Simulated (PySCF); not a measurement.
# FrCl: energy against distance

Set-up: PySCF, spin-free X2C with a Gaussian nucleus, basis sets Fr cc-pVTZ-X2C, Cl cc-pVTZ-DK. Energies in eV from Fr + Cl in their ground configurations at the same level. State: singlet, closed shell.

| R (Å) | r²SCANh | BHandHLYP |
| --- | --- | --- |
| 2.560 | -3.697 | -3.313 |
| 2.679 | -4.061 | -3.716 |
| 2.798 | -4.258 | -3.941 |
| 2.888 | -4.329 | -4.027 |
| 2.977 | -4.350 | -4.060 |
| 3.066 | -4.336 | -4.054 |
| 3.185 | -4.275 | -4.003 |
| 3.334 | -4.158 | -3.894 |
| 3.513 | -3.983 | -3.726 |
| 3.751 | -3.727 | -3.478 |

Problem. Put a parabola through the three lowest points of the r²SCANh curve and estimate Re, k and ωe (reduced mass 30.23 u; 1 eV/Å² = 0.16022 mdyn/Å; ωe = 1302.8·√(k/μ) cm⁻¹).

Solution. Through R = 2.888, 2.977, 3.066 Å the second-order coefficient is 2.21 eV/Å², so Re ≈ 2.986 Å, k ≈ 0.708 mdyn/Å and ωe ≈ 199 cm⁻¹. A polynomial fit of higher order to the unrounded r²SCANh energies gives Re = 2.981 Å, k = 0.716 mdyn/Å, ωe = 201 cm⁻¹; anharmonicity and rounding make the difference.

The higher-order fit for each curve: r²SCANh: Re = 2.981 Å, ωe = 201 cm⁻¹, De = 4.35 eV; BHandHLYP: Re = 3.006 Å, ωe = 199 cm⁻¹, De = 4.06 eV.

These are scalar-relativistic numbers at best; spin–orbit coupling would shift them, the dissociation energy most.
